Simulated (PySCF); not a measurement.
Partial charges of `CC#C[P@@](=O)([O-])C(F)(F)F`

C4H3F3O2P (charge -1).
SMILES with atom numbers: `[CH3:1][C:2]#[C:3][P@@:4](=[O:5])([O-:6])[C:7]([F:8])([F:9])[F:10]` (hydrogens: H11, H12, H13 on C1)

Structure used (GFN2-xTB), in Å, numbered top down from 1:
```xyz
13
C4H3F3O2P angstrom
C      2.809    0.240   -0.463
C      1.469   -0.067    0.002
C      0.347   -0.302    0.362
P     -1.282   -0.732    0.994
O     -1.614   -2.146    0.715
O     -1.528   -0.122    2.319
C     -2.206    0.326   -0.287
F     -1.927    1.646   -0.244
F     -1.999   -0.028   -1.573
F     -3.536    0.230   -0.095
H      2.768    0.655   -1.471
H      3.278    0.969    0.201
H      3.416   -0.667   -0.478
```

Density: PBE0/pcSseg-1 (PySCF); schemes: Mulliken, IAO, Hirshfeld and ESP-fitted. Geometry: GFN2-xTB; no solvent, vibrations or thermal averaging. The pcSseg-1 basis has no diffuse functions, a weakness for an anion.

Which atoms carry the highest charge in the Mulliken, IAO, Hirshfeld and ESP-fitted schemes?

All schemes agree: Mulliken P4 (+1.179); IAO P4 (+1.733); Hirshfeld P4 (+0.321); ESP-fitted P4 (+1.085).

At which atom do the 4 schemes differ most?

At P4: from +0.321 (Hirshfeld) to +1.733 e (IAO), 1.412 e apart.

For which atoms does the sign change between the 4 schemes (beyond +0.03 e in one, beyond −0.03 e in another)?

C2. Atomic charges aren't observables, and each scheme defines them in its own way.

Give the atomic charges in each scheme.

In e:

```json
{"atom": "C1", "environment": "propargylic carbon", "Mulliken": "-0.173", "IAO": "-0.430", "Hirshfeld": "-0.105", "ESP-fitted": "-0.602"}
{"atom": "C2", "environment": "alkyne carbon", "Mulliken": "-0.344", "IAO": "-0.061", "Hirshfeld": "-0.069", "ESP-fitted": "+0.270"}
{"atom": "C3", "environment": "alkyne carbon", "Mulliken": "-0.342", "IAO": "-0.372", "Hirshfeld": "-0.143", "ESP-fitted": "-0.537"}
{"atom": "P4", "environment": "phosphoryl phosphorus", "Mulliken": "+1.179", "IAO": "+1.733", "Hirshfeld": "+0.321", "ESP-fitted": "+1.085"}
{"atom": "O5", "environment": "oxygen bonded to P", "Mulliken": "-0.655", "IAO": "-0.971", "Hirshfeld": "-0.466", "ESP-fitted": "-0.715"}
{"atom": "O6", "environment": "oxygen bonded to P", "Mulliken": "-0.655", "IAO": "-0.971", "Hirshfeld": "-0.466", "ESP-fitted": "-0.715"}
{"atom": "C7", "environment": "CF3 carbon", "Mulliken": "+0.493", "IAO": "+0.513", "Hirshfeld": "+0.177", "ESP-fitted": "+0.145"}
{"atom": "F8", "environment": "fluorine of a CF3 group", "Mulliken": "-0.299", "IAO": "-0.305", "Hirshfeld": "-0.134", "ESP-fitted": "-0.155"}
{"atom": "F9", "environment": "fluorine of a CF3 group", "Mulliken": "-0.299", "IAO": "-0.306", "Hirshfeld": "-0.134", "ESP-fitted": "-0.154"}
{"atom": "F10", "environment": "fluorine of a CF3 group", "Mulliken": "-0.302", "IAO": "-0.302", "Hirshfeld": "-0.128", "ESP-fitted": "-0.151"}
{"atom": "H11", "environment": "methyl hydrogen", "Mulliken": "+0.134", "IAO": "+0.159", "Hirshfeld": "+0.050", "ESP-fitted": "+0.177"}
{"atom": "H12", "environment": "methyl hydrogen", "Mulliken": "+0.132", "IAO": "+0.156", "Hirshfeld": "+0.048", "ESP-fitted": "+0.174"}
{"atom": "H13", "environment": "methyl hydrogen", "Mulliken": "+0.132", "IAO": "+0.157", "Hirshfeld": "+0.048", "ESP-fitted": "+0.178"}
```

Mean size of the charges over all atoms: IAO 0.495 e, Mulliken 0.395 e, ESP-fitted 0.389 e, Hirshfeld 0.176 e. Each set sums to the total charge, -1, to within 0.001 e. The ESP scheme is a least-squares fit of atom-centred charges to the potential on four shells outside the van der Waals surface, with the total charge fixed.

How closely do the schemes follow one another over all atoms?

Correlation coefficient and root-mean-square difference: Mulliken with IAO 0.97, 0.225 e; IAO with ESP-fitted 0.94, 0.266 e; IAO with Hirshfeld 0.94, 0.472 e; Mulliken with Hirshfeld 0.93, 0.295 e; Hirshfeld with ESP-fitted 0.88, 0.313 e; Mulliken with ESP-fitted 0.87, 0.249 e.

How many electrons does the ESP-fitted scheme count on C2?

Z − q = 6 − (+0.270) = 5.730.

Timing: the PBE0/pcSseg-1 NMR shielding run behind this (13 atoms in its input) took 85 s on one thread (processor not recorded).
